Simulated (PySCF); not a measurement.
This PySCF input asks for the NMR shieldings of SMILES [Br][Al-]1([CH](C)C)[Cl+][AlH2-][Cl+]1, C₃H₉Al₂BrCl₂; the geometry comes from GFN2-xTB.

```python
import basis_set_exchange as bse
import numpy as np
from pyscf import gto, dft
from pyscf.prop import nmr

atoms = """
C    -0.974074    1.155863   -0.508543
C    -1.025555   -0.379539   -0.419801
C    -2.129060   -0.818668    0.558700
Al    0.723646   -1.197224    0.116125
Br    1.000281   -3.355250    0.704139
Cl    2.293179   -0.563205   -1.339467
Al    2.976084    0.957929    0.068326
Cl    1.687023    0.147265    1.623190
H    -0.829671    1.594861    0.478789
H    -0.150594    1.483030   -1.149338
H    -1.902004    1.553650   -0.918967
H    -1.334895   -0.741424   -1.414753
H    -2.198568   -1.906135    0.594018
H    -1.914732   -0.464798    1.567423
H    -3.100547   -0.425190    0.260764
H     4.436394    0.640868    0.446918
H     2.436095    2.329997   -0.378509
"""
names = dict.fromkeys(["C", "Al", "Br", "Cl", "H"], "pcSseg-1")
basis = {el: gto.basis.parse(bse.get_basis(n, elements=[el], fmt="nwchem")) for el, n in names.items()}
mol = gto.M(atom=atoms, basis=basis, charge=0, verbose=0)
mf = dft.RKS(mol, xc="PBE0")
mf.grids.level = 2
mf.grids.alignment = dft.numint.BLKSIZE   # the property module wants whole blocks of grid points
mf.conv_tol = 1e-9
mf.kernel()

calc = nmr.RKS(mf)   # GIAO
C = mf.mo_coeff
Co = C[:, mf.mo_occ > 0]
resp = mf.gen_response(singlet=True, hermi=2)
def vind(x):   # induced exchange potential for any number of trial vectors
    d = np.einsum("pi,xij,qj->xpq", C, 2 * x.reshape(-1, C.shape[1], Co.shape[1]), Co, optimize=True)
    return np.einsum("xpq,pi,qj->xij", resp(d - d.transpose(0, 2, 1)), C, Co, optimize=True).ravel()
mo1, _ = nmr.rhf.solve_mo1(calc, with_cphf=vind)
sigma = calc.kernel(mo1)
for i, s in enumerate(sigma):   # ppm
    w = np.linalg.eigvalsh((s + s.T) / 2)
    print("%2d %-2s iso %8.1f  s11 %8.1f  s22 %8.1f  s33 %8.1f" % (i, mol.atom_pure_symbol(i), w.mean(), *w))
```

Question: What does it print?

Answer: 
```
 0 C  iso    165.9  s11    154.4  s22    158.4  s33    184.9
 1 C  iso    165.4  s11    159.5  s22    163.2  s33    173.5
 2 C  iso    167.2  s11    153.5  s22    161.9  s33    186.2
 3 Al iso    418.9  s11    353.5  s22    366.9  s33    536.3
 4 Br iso   2653.5  s11   2439.7  s22   2631.0  s33   2889.7
 5 Cl iso    901.4  s11    801.4  s22    900.0  s33   1002.6
 6 Al iso    416.7  s11    361.6  s22    381.0  s33    507.5
 7 Cl iso    909.1  s11    809.0  s22    916.0  s33   1002.3
 8 H  iso     30.8  s11     26.7  s22     30.6  s33     35.0
 9 H  iso     30.2  s11     24.5  s22     30.6  s33     35.5
10 H  iso     30.3  s11     25.6  s22     27.4  s33     38.0
11 H  iso     30.7  s11     27.7  s22     28.5  s33     35.8
12 H  iso     30.2  s11     24.0  s22     30.3  s33     36.3
13 H  iso     30.9  s11     26.8  s22     30.1  s33     35.8
14 H  iso     30.5  s11     25.7  s22     27.5  s33     38.2
15 H  iso     27.2  s11     23.8  s22     23.8  s33     34.0
16 H  iso     27.2  s11     23.5  s22     25.2  s33     32.9
```

These numbers come from an equivalent density-fitted implementation of the same equations, which agrees with the script to about 0.01 ppm for H and up to a few tenths of a ppm for heavy atoms, so last digits may differ.

Relativistic effects, spin–orbit coupling among them, are left out; they matter for Br and for the light atoms bonded to it.

Size and cost of the density-fitted run: 233 basis functions, 2.1 min wall time on 1 thread of an Arm Neoverse N1, shared host; peak memory 1.1 GiB.
